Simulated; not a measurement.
Consider the substitution at a C–B bond: `BCC(B)C` + NH₃ → `BCC(C)N` + BH₃.

Isolated molecules relaxed with PBE0-D4/def2-TZVP; ΔE leaves out vibrations. CBS: MP2 limit from def2 TZ/QZ plus the TZ coupled-cluster correction, frozen cores. This one scheme is used for every species. Each species was taken in one conformer, which may not be the lowest.

```csv
species,CCSD(T)/CBS(def2) energy (Eh)
`BCC(B)C`,-169.72904
NH₃,-56.50880
`BCC(C)N`,-199.65332
BH₃,-26.55200
```

Question: Work out ΔE.

Answer: ΔE = (-199.65332) + (-26.55200) − (-169.72904) − (-56.50880) = 0.03252 Eh = +85.4 kJ/mol.

Largest T1 diagnostic among the species: 0.011.

The D4 term adds +3.7 kJ/mol with B3LYP and +1.8 kJ/mol with PBE0; it sums over pairs of atoms, weighted by their polarisabilities, and B3LYP, whose exchange is more repulsive, gets the larger term. In def2-TZVPP, CCSD(T) changes the Hartree–Fock value by +67.7 kJ/mol (the triples alone add +10.7 kJ/mol) and MP2 changes it by +82.3 kJ/mol.

B3LYP here is the variant with VWN-RPA as its local correlation; programs differ in this.

Wall times of runs on species here (4 to 15 atoms): PBE0-D4/def2-TZVPP single point (4 runs), 0.45 to 3.8 s each; CCSD(T)/def2-TZVPP single point (4 runs), 0.85 s to 17 min each. They ran on 2 to 4 threads of various AMD EPYC, Arm Neoverse and Intel Xeon processors (where recorded). Some hosts were shared, and the program was a development build.
